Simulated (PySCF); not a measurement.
Al2(mu-H)2(Br)4 (Al₂Br₄H₂), SMILES [Br][AlH][Br].[Br][AlH][Br] (of the two monomers; the molecule is their bridged dimer), neutral, multiplicity 1. Atoms are numbered in the order given.

```xyz
8

Al     0.0000     0.0000     1.2926
Al     0.0000     0.0000    -1.2926
H     -1.1761     0.0000     0.0000
Br     0.0000     2.0006     2.3251
Br     0.0000    -2.0006     2.3251
H      1.1761     0.0000     0.0000
Br     0.0000     2.0006    -2.3251
Br     0.0000    -2.0006    -2.3251
```

The structure is a stationary point at PBE-D3(BJ)/def2-SVP. The isomer is the one that the SMILES or the coordinates give; other isomers of the formula were not compared.

Two levels are set side by side: PBE/pcSseg-1 (PySCF) and PBE0/pcSseg-1 (PySCF). GIAO shifts against TMS (¹H) at the same level; non-relativistic, no solvent, atoms listed together averaged. Without spin–orbit terms, shifts of atoms bonded to Cl or Br come out too high at both levels. Differences are taken from unrounded values.

```tsv
quantity	PBE0
δ(¹H) of H3, H6 (ppm)	5.41
```

What does PBE give, and how far is it from PBE0? (Estimate from the structure and the level; the computed values follow.)


| quantity | PBE | PBE minus PBE0 |
|---|---|---|
| δ(¹H) of H3, H6 (ppm) | 5.95 | 0.55 |

Rough cost on one machine, each run with all the roots and properties that it gave: PBE0 against PBE within a factor of 2.
